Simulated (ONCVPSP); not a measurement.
**Pseudopotential generation for uranium: ONCV, PBEsol, scalar-relativistic.**

* Element: U (Z = 92)
* Generator: ONCVPSP 4.0.1
* Type: optimised norm-conserving Vanderbilt (ONCV)
* Functional: PBEsol
* Relativity: scalar-relativistic
* Frozen core: [Xe] 4f14 5d10 6s2
* Valence charge: 12
* Reference configuration: 5f3 6p6 6d1 7s0.5 (charge +1.5)
* Partial waves: 7s: rc 2.60 bohr, ncon 4, nbas 8, qcut 2.6 1/bohr, 2 projectors, debl 3.6 Ha; 6p: rc 2.40 bohr, ncon 4, nbas 8, qcut 5.8 1/bohr, 2 projectors, debl 3.4 Ha; 6d: rc 2.60 bohr, ncon 3, nbas 6, qcut 3.8 1/bohr, 2 projectors, debl 0.7 Ha; 5f: rc 1.95 bohr, ncon 4, nbas 8, qcut 8.6 1/bohr, 2 projectors, debl 3.3 Ha
* Local potential: polynomial inside 1.30 bohr (lpopt 5, dvloc0 0 Ha)
* Core correction: Teter function, fcfact 5.5, rcfact 1.2

All-electron outer shells of the reference configuration (PBEsol, scalar-relativistic, ld1.x):

```
shell  level (eV)  outermost node (bohr)  outermost maximum (bohr)
   6s      -57.41                   0.78                      1.35
   6p      -32.73                   0.89                      1.61
   5f      -12.79                   0.44                      1.07
   7s      -12.02                   1.74                      3.25
   6d      -10.96                   1.07                      2.32
```

Question: Does this generation succeed?

Answer: No. ONCVPSP 4.0.1 stopped with "optimize: ERROR ps0norm > uunorm, code will stop": the continuity conditions at rc already need more norm inside rc than the all-electron wave has, so norm conservation cannot be met. It happened in the s channel.

Cost: the ONCVPSP run behind this lasted 0.66 s of wall time on one thread (processor not recorded).
